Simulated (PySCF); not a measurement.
Vertical excitation energies

Ga(NHMe2)H3, C2H10GaN.
SMILES: `[H][Ga]([H])([H])<-[NH](C)C`

Theory: PySCF 2.14.0, density-fitted response routines, TDDFT PBE0/def2-SVPD, vertical, gas phase, core orbitals frozen in the response. Geometry: PBE0-D3(BJ)/def2-SVP; no solvent, vibrations or thermal averaging. Relativistic effects, spin–orbit coupling among them, are left out although an element past zinc is present.

```tsv
state	E (eV)	E (hartree)	f	|μ| (D)	main configurations (H = HOMO, L = LUMO)
S1	6.30	0.2316	0.022	0.96	H→L (92%)
S2	6.36	0.2339	0.029	1.10	H-1→L (93%)
S3	7.08	0.2601	0.055	1.43	H→L+1 (91%)
S4	7.10	0.2610	0.046	1.31	H-1→L+1 (90%)
S5	7.30	0.2684	0.0034	0.35	H-2→L (96%)
S6	7.57	0.2784	0.0046	0.40	H→L+2 (73%)
S7	7.61	0.2795	0.0031	0.33	H-1→L+2 (59%), H-1→L+4 (32%)
S8	7.76	0.2851	0.041	1.18	H→L+4 (78%), H→L+2 (11%)
S9	7.84	0.2881	0.093	1.77	H-1→L+4 (56%), H-1→L+2 (34%)
S10	7.90	0.2902	0.031	1.01	H-1→L+3 (72%), H→L+4 (11%)
S11	7.93	0.2915	0.020	0.81	H→L+3 (85%)
S12	8.17	0.3001	0.0001	0.05	H-1→L+6 (39%), H→L+5 (38%)
S13	8.24	0.3029	0.014	0.67	H-1→L+5 (55%), H→L+6 (22%), H-2→L+1 (13%)
S14	8.34	0.3066	0.220	2.64	H-2→L+1 (45%), H→L+6 (36%), H-2→L+2 (11%)
S15	8.40	0.3087	0.233	2.71	H-1→L+5 (36%), H→L+6 (28%), H-2→L+1 (18%)
```

Triplets (Tamm–Dancoff): T1 6.00 eV, H→L (80%), H→L+1 (10%); T2 6.03 eV, H-1→L (78%), H-1→L+1 (10%), H-1→L+4 (8%); T3 6.79 eV, H→L+1 (81%), H→L (9%); T4 6.82 eV, H-1→L+1 (77%), H-1→L (9%).

The lowest singlet lies at 6.30 eV (197 nm, vacuum ultraviolet) and is weak; its leading configuration is HOMO→LUMO (92%). The most intense listed level is S15 at 8.40 eV (148 nm, f = 0.233), 2.10 eV above S1. It is the last of those listed, so stronger ones may follow. Löwdin shares by element: HOMO (one of a set within 0.03 eV) hydrogen 52% or more, gallium 40%; LUMO carbon 25%, gallium 22%, hydrogen 14% or more (atoms not listed hold the other 40%). The listed states span 2.10 eV, and the widest gap between neighbours is 0.71 eV (S2 to S3). The oscillator strengths of these states sum to 0.815; summed over the whole spectrum of an exact calculation they would give the number of electrons, 60 (Thomas–Reiche–Kuhn). Orbital energies (eV): HOMO-3 -11.20, HOMO-2 -8.57, HOMO-1 -7.45, HOMO -7.43, LUMO -0.03, LUMO+1 0.78, LUMO+2 1.16. The window holds the lowest 15 singlets.

Cost: the TDDFT PBE0/def2-SVPD run behind this (14 atoms in its input) took 80 s (wall time) on one thread of Intel Xeon at 2.5 GHz, with a peak memory of 0.84 GiB. The host was shared with other jobs.
